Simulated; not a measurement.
Program: an electronic-structure code. Geometries: PBE0-D4/def2-TZVP. ΔE: electronic, gas phase. CBS: MP2 limit from def2 TZ/QZ plus the TZ coupled-cluster correction, frozen cores. This one scheme is used for every species. DFT in def2-TZVPP. B3LYP here is the variant with VWN-RPA as its local correlation; programs differ in this. Scalar relativity is left out up to krypton. One conformer a species, not always the lowest.

Consider the ligand exchange at a Zn–N bond: `CC1=[N+](C)[Zn-]([CH3])[N]1C` + `N=CO` → `[CH3][Zn][O]C=N` + `C/N=C(\C)NC`.

`CC1=[N+](C)[Zn-]([CH3])[N]1C`:

Cartesian coordinates in Å:
```
C -2.254 0.309 0.249
C -0.783 0.114 0.074
N -0.020 -0.412 1.019
C -0.547 -0.834 2.284
Zn 1.625 -0.226 -0.163
C 3.546 -0.496 -0.368
N -0.107 0.439 -1.014
C -0.714 1.023 -2.176
H -2.446 0.943 1.119
H -2.737 -0.652 0.444
H -2.716 0.763 -0.625
H 0.263 -1.238 2.892
H -1.000 -0.012 2.856
H -1.306 -1.624 2.191
H 4.005 0.335 -0.910
H 4.042 -0.586 0.601
H 3.747 -1.410 -0.933
H 0.056 1.191 -2.930
H -1.475 0.377 -2.634
H -1.182 1.996 -1.974
```

`N=CO`:

Cartesian coordinates in Å:
```
N 0.368 -0.963 -0.115
C 0.120 0.241 0.154
O -0.982 0.855 -0.286
H 1.244 -1.261 0.300
H 0.727 0.926 0.750
H -1.476 0.202 -0.803
```

`[CH3][Zn][O]C=N`:

Cartesian coordinates in Å:
```
C -0.427 -1.756 -1.442
Zn -0.012 -0.654 0.070
O 0.393 0.266 1.576
C 0.475 1.583 1.668
N 0.301 2.484 0.795
H -1.477 -2.052 -1.421
H -0.239 -1.211 -2.369
H 0.189 -2.657 -1.438
H 0.737 1.903 2.681
H 0.060 2.093 -0.120
```

`C/N=C(\C)NC`:

Cartesian coordinates in Å:
```
C -1.159 -0.310 -1.803
N -0.935 -0.144 -0.391
C 0.263 -0.007 0.020
C 1.484 0.036 -0.854
N 0.506 0.077 1.363
C -0.587 0.191 2.292
H -2.232 -0.364 -1.993
H -0.763 0.522 -2.403
H -0.712 -1.233 -2.198
H 2.403 0.148 -0.277
H 1.414 0.862 -1.565
H 1.560 -0.885 -1.438
H 1.387 0.473 1.636
H -1.188 1.092 2.121
H -0.189 0.206 3.307
H -1.253 -0.665 2.182
```

```
             level  ΔE (kcal/mol)
           BLYP-D4            3.1
           ωB97X-V            6.2
            r2SCAN            5.7
             B3LYP            2.7
           r2SCANh            6.2
       HF/def2-SVP            8.7
CCSD(T)/def2-TZVPP            7.4
     MP2/CBS(def2)            6.4
```

Q: What does CCSD(T)/CBS give? (An estimate is asked.)

A: The calculation gave: +6.7 kcal/mol. The listed levels differ from it by -3.6, -0.5, -1.0, -4.0, -0.5, 2.0, 0.7, -0.3 kcal/mol.

Largest T1 diagnostic among the species: 0.016.

Leaving LDA and LC-ωPBE aside and taking each functional with its dispersion term where it has one, the values, not all of them listed here, spread over 4.5 kcal/mol, from BLYP-D4 to PBE-QIDH. LDA lies +3.5 kcal/mol from PBE without D4. From r2SCAN to r2SCAN0 (25 % exact exchange), in def2-TZVPP and without D4, ΔE moves by +1.1 kcal/mol.

CCSD(T)/CBS has its own doubt, a few kJ/mol, so smaller differences from it don't rank the levels.

Wall times of runs on species here (6 to 20 atoms): BLYP-D4/def2-TZVPP single point (4 runs), 0.75 to 9 s each on 2 to 4 threads, plus one NVIDIA H100 GPU for one of the runs; CCSD(T)/def2-SVP single point (2 runs), 0.55 to 5.5 s each on 2 to 4 threads; LC-wPBE/def2-TZVPP single point (4 runs), 0.9 to 6.5 s each on 2 to 4 threads, plus one NVIDIA H100 GPU for one of the runs; wB97X-V/def2-TZVPP single point (4 runs), 2.7 to 11 s each on 2 to 4 threads, plus one NVIDIA H100 GPU for one of the runs; PBE0-D4/def2-TZVP vibrational analysis (3 runs), 23 s to 2.9 min each on 2 to 4 threads; CCSD(T)/def2-TZVPP single point (2 runs), 8 s to 5.8 min each on 2 to 4 threads. They ran on various AMD EPYC and Arm Neoverse processors. The hosts and some GPUs were shared with other jobs. The program was a development build.
